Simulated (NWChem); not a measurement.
```tsv
	SMILES	formula	geometry optimised at
A	C1OC=CC1	C4H6O	B3LYP/6-31G* (spherical d)
B	O=CC1CC1	C4H6O	B3LYP/6-31G* (spherical d)
C	C=C(F)C(F)F	C3H3F3	B3LYP/6-31G* (spherical d)
D	C=CC(F)(F)F	C3H3F3	B3LYP/6-31G* (spherical d)
```

Task: Rank by dipole moment, lowest first, as NWChem gives it at BLYP/def2-SVP. Flexible species stand in one conformer each, which need not be the lowest.

Result: A (1.06 D), C (1.36 D), D (2.06 D), B (2.56 D)
